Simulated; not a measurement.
Task: These are the eigenvalues of the occupied orbitals of an atom or ion with whole-number occupations (hartree). All-electron calculation, scalar-relativistic Kohn-Sham, r2SCAN, spin-polarised, spherical densities, finite nucleus; meta-GGA in the generalised Kohn-Sham scheme; Fermi nuclear charge, rms radius of each element as measured or else 0.836 A^(1/3) + 0.57 fm. Program: a radial shooting solver on a logarithmic mesh with Libxc functionals.

| orbital | eigenvalue |
|---|---|
| 1s up | -6249.966 |
| 1s down | -6249.966 |
| 2s up | -1246.806 |
| 2s down | -1246.801 |
| 2p up | -966.4486 |
| 2p down | -966.4438 |
| 3s up | -331.1941 |
| 3s down | -331.1936 |
| 3p up | -255.6540 |
| 3p down | -255.6533 |
| 3d up | -205.0612 |
| 3d down | -205.0584 |
| 4s up | -93.12967 |
| 4s down | -93.12634 |
| 4p up | -68.58128 |
| 4p down | -68.57898 |
| 4d up | -49.21479 |
| 4d down | -49.21151 |
| 4f up | -30.57472 |
| 4f down | -30.57130 |
| 5s up | -23.79120 |
| 5s down | -23.78025 |
| 5p up | -15.80460 |
| 5p down | -15.79625 |
| 5d up | -8.91388 |
| 5d down | -8.90714 |
| 6s up | -4.87066 |
| 6s down | -4.83516 |
| 6p up | -2.87244 |
| 6p down | -2.79314 |
| 5f up | -2.57485 |
| 5f down | -2.55623 |
| 6d up | -1.28823 |
| 7p up | -0.83903 |

Which element is it, and in what charge state? The configuration may be excited. Open shells, if any, are filled with parallel spins first.

Result: Z = 107, bohrium, charge +3: Bh3+ in [Rn] 5f14 6d3 7p1. The list shows which subshells hold electrons but not how many an open one holds; the 1s level, -6250 hartree, gives Z - s = 111.8 by -(Z - s)^2/2, which with screening and relativity narrows Z to a few neighbours, and the depths of the outer levels then fix element, charge and occupations together.

Timing: the calculation behind this took 0.25 s on one thread (processor not recorded).
